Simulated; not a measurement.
Problem. Coherent X-ray form factor from a spherical all-electron density. All-electron calculation, non-relativistic Kohn-Sham, LB94 model potential, spin-polarised, spherical densities, point nucleus. Program: a radial shooting solver on a logarithmic mesh with Libxc functionals.

sin(theta)/lambda (1/angstrom)  f0 (electrons)
0.05                                    63.886
0.1                                     63.547
0.15                                    62.989
0.2                                     62.223
0.25                                    61.263
0.3                                     60.129
0.4                                     57.414
0.5                                     54.255
0.6                                     50.829
0.8                                     43.789
1                                       37.201
1.25                                    30.201
1.5                                     24.699
2                                       17.608

The species is in the configuration that NIST lists as its ground one. Which atom or ion scatters so?

Solution. The curium ion Cm32+, [Kr] 4d10 4f14 5s2 5p2. Extrapolating in s^2 from the first two rows gives f0(0) = 64.0, near the electron count 64; among species with that count, the fall with angle is slower the higher Z, and the table is that of Z = 96; from so few rows the species is fixed only to a neighbour or two.

Timing: the calculation behind this took 0.28 s on one thread (processor not recorded).
